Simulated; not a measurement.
Species: Es XL. Configuration: [Kr] 4d10 4f14. Method: non-relativistic Kohn-Sham, PBE, spin-polarised, spherical densities, point nucleus; relativity is left out, which matters for an element this heavy; computed with a radial shooting solver on a logarithmic mesh with Libxc functionals.

Normalised radial functions P(r) = r R(r), r in bohr:

| r | 4s | 4d | 4f |
|---|---|---|---|
| 0.0008225 | 0.1296 | 0.0000 | 0.0000 |
| 0.0009274 | 0.1446 | 0.0000 | 0.0000 |
| 0.001054 | 0.1623 | 0.0000 | 0.0000 |
| 0.001188 | 0.1805 | 0.0001 | 0.0000 |
| 0.00134 | 0.2003 | 0.0001 | 0.0000 |
| 0.001511 | 0.2219 | 0.0001 | 0.0000 |
| 0.001703 | 0.2452 | 0.0002 | 0.0000 |
| 0.001921 | 0.2703 | 0.0002 | 0.0000 |
| 0.002165 | 0.2970 | 0.0003 | 0.0000 |
| 0.002442 | 0.3252 | 0.0005 | 0.0000 |
| 0.002753 | 0.3546 | 0.0007 | 0.0000 |
| 0.003104 | 0.3848 | 0.0009 | 0.0000 |
| 0.003528 | 0.4174 | 0.0013 | 0.0000 |
| 0.003977 | 0.4475 | 0.0019 | 0.0000 |
| 0.004485 | 0.4762 | 0.0027 | 0.0000 |
| 0.005056 | 0.5023 | 0.0038 | 0.0000 |
| 0.005701 | 0.5243 | 0.0053 | 0.0001 |
| 0.006428 | 0.5404 | 0.0074 | 0.0001 |
| 0.007247 | 0.5485 | 0.0103 | 0.0001 |
| 0.008171 | 0.5462 | 0.0144 | 0.0002 |
| 0.009213 | 0.5309 | 0.0199 | 0.0004 |
| 0.01039 | 0.4998 | 0.0275 | 0.0006 |
| 0.01171 | 0.4501 | 0.0377 | 0.0009 |
| 0.01331 | 0.3740 | 0.0526 | 0.0015 |
| 0.01501 | 0.2791 | 0.0713 | 0.0023 |
| 0.01692 | 0.1607 | 0.0960 | 0.0035 |
| 0.01908 | 0.0201 | 0.1283 | 0.0054 |
| 0.02151 | -0.1394 | 0.1700 | 0.0082 |
| 0.02426 | -0.3112 | 0.2229 | 0.0124 |
| 0.02735 | -0.4854 | 0.2890 | 0.0187 |
| 0.03083 | -0.6483 | 0.3700 | 0.0279 |
| 0.03477 | -0.7827 | 0.4667 | 0.0413 |
| 0.0392 | -0.8687 | 0.5790 | 0.0604 |
| 0.04455 | -0.8844 | 0.7136 | 0.0896 |
| 0.05023 | -0.8090 | 0.8485 | 0.1280 |
| 0.05664 | -0.6353 | 0.9833 | 0.1802 |
| 0.06386 | -0.3640 | 1.1054 | 0.2499 |
| 0.072 | -0.0117 | 1.1982 | 0.3408 |
| 0.08118 | 0.3865 | 1.2417 | 0.4562 |
| 0.09153 | 0.7773 | 1.2142 | 0.5985 |
| 0.1032 | 1.0941 | 1.0957 | 0.7680 |
| 0.1164 | 1.2674 | 0.8717 | 0.9619 |
| 0.1312 | 1.2396 | 0.5391 | 1.1734 |
| 0.1479 | 0.9813 | 0.1099 | 1.3909 |
| 0.1681 | 0.4674 | -0.4196 | 1.6113 |
| 0.1895 | -0.1726 | -0.9330 | 1.7864 |
| 0.2137 | -0.8617 | -1.4026 | 1.9099 |
| 0.241 | -1.4800 | -1.7689 | 1.9635 |
| 0.2717 | -1.9194 | -1.9846 | 1.9347 |
| 0.3063 | -2.1127 | -2.0255 | 1.8207 |
| 0.3454 | -2.0508 | -1.8981 | 1.6300 |
| 0.3894 | -1.7815 | -1.6373 | 1.3814 |
| 0.4391 | -1.3909 | -1.2979 | 1.1016 |
| 0.495 | -0.9744 | -0.9410 | 0.8205 |
| 0.5626 | -0.5878 | -0.6003 | 0.5503 |
| 0.6344 | -0.3224 | -0.3531 | 0.3457 |
| 0.7153 | -0.1544 | -0.1844 | 0.1963 |
| 0.8064 | -0.0637 | -0.0843 | 0.0993 |
| 0.9093 | -0.0222 | -0.0331 | 0.0440 |
| 1.025 | -0.0064 | -0.0110 | 0.0168 |

4s: eigenvalue -2614.3 eV, 3 radial nodes at r = 0.0194, 0.0723, 0.184 bohr, <r> = 0.327 bohr, 90 % of the charge inside 0.462 bohr. 4d: eigenvalue -2198.4 eV, 1 radial node at r = 0.152 bohr, <r> = 0.316 bohr, 90 % of the charge inside 0.462 bohr. 4f: eigenvalue -1823.0 eV, 0 radial nodes, <r> = 0.293 bohr, 90 % of the charge inside 0.444 bohr.

The run behind this took 0.22 s on one thread (processor not recorded).
